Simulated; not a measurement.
Starting geometry of a relaxation: CH12Si4 (intended: SMILES C[Si]([SiH3])([SiH3])[SiH3]), positions of C1 and Si4 exchanged.

```xyz
17

C     -1.7129    -0.9915    -0.9513
Si    -0.0104    -0.0154     0.1090
Si    -0.0144     2.1690    -0.3422
Si    -0.1866    -0.2752     1.9480
Si     1.9079    -0.9110    -0.5931
H     -1.1413     0.1712     2.2942
H     -0.1843    -1.3622     2.1692
H      0.6613     0.2113     2.4724
H      0.1248     2.3634    -1.7928
H     -1.2814     2.7565     0.1171
H      1.1112     2.8096     0.3537
H     -2.9759    -0.3965    -0.4906
H     -1.7057    -2.4318    -0.6564
H     -1.5652    -0.7814    -2.3989
H      1.9065    -2.3515    -0.2992
H      3.0288    -0.2631     0.1033
H      2.0375    -0.7013    -2.0425
```
Charge 0, spin multiplicity 1.

The numbers are results of PBE/def2-TZVP, restricted, not measurements.

After 11 energy evaluations the energy has fallen by 320.1 kcal/mol and it is the intended molecule with like atoms exchanged. Against the start: Newly counted as bonds: C1–H12 (1.47 → 1.10 Å), C1–H13 (1.47 → 1.10 Å), C1–H14 (1.47 → 1.10 Å). The end point (C3v): minimum.

Final geometry:
```xyz
17

C     -1.5896    -0.9124    -0.9759
Si    -0.1316    -0.0754    -0.0812
Si    -0.0949     2.2350    -0.5257
Si    -0.3008    -0.3700     2.2474
Si     1.9173    -0.9916    -0.7879
H     -1.5807     0.2116     2.7678
H     -0.2765    -1.8253     2.6063
H      0.8396     0.3046     2.9448
H      0.0502     2.4948    -1.9949
H     -1.3635     2.8876    -0.0655
H      1.0521     2.8872     0.1820
H     -2.5460    -0.4838    -0.6444
H     -1.6054    -1.9914    -0.7671
H     -1.5089    -0.7736    -2.0633
H      1.9688    -2.4632    -0.5069
H      3.0591    -0.3371    -0.0740
H      2.1107    -0.7969    -2.2616
```

Bonds are judged by distance (1.2 times the sum of covalent radii, 1.32 for bridging hydrogen, 1.5 where pieces are held stiffly; atoms across a flat four-ring of two O, N, S or halogen bridges, and doubly bridged s-block atoms, are not joined).
